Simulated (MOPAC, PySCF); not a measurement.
C4H7F, SMILES `C/C=C/CF` (C–C–C–F torsion 0°), neutral singlet in the gas phase. 

Cartesian coordinates (Å):
SMILES: C/C=C/CF
```xyz
12

C     -1.9444    -0.0454    -0.1522
C     -0.4830    -0.2981    -0.3165
C      0.4692     0.3311     0.3478
C      1.9286     0.0833     0.1882
F      2.1808    -0.9001    -0.7534
H     -2.4649    -0.9537     0.1590
H     -2.3950     0.2668    -1.0969
H     -2.1372     0.7293     0.5898
H     -0.1934    -1.0556    -1.0366
H      0.2172     1.0962     1.0773
H      2.4464     0.9899    -0.1380
H      2.3758    -0.2436     1.1314
```
Charge 0, multiplicity 1.

All levels are single points at this geometry (CAM-B3LYP-D3(BJ)/def2-TZVP); Pople sets use spherical d functions. Orbital energies aren't observables, and empty levels follow the basis.

```
level                                HOMO (eV)  LUMO (eV)  gap (eV)  dipole (D)  vertical IE, Delta-SCF (eV)
-----------------------------------  ---------  ---------  --------  ----------  ---------------------------
CAM-B3LYP-D3(BJ)/def2-TZVP in PySCF      -8.57       1.66     10.23        1.72                         9.50
B3LYP/6-31G* in PySCF                    -6.70       0.81      7.51        1.52                         9.23
HF/6-31G* in PySCF                       -9.59       5.09     14.68        1.82                         8.21
AM1 in MOPAC                             -9.96       1.05     11.01        1.55                            –
PM3 in MOPAC                            -10.07       0.86     10.93        1.50                            –
PM6 in MOPAC                             -9.94       1.17     11.11        1.69                            –
```
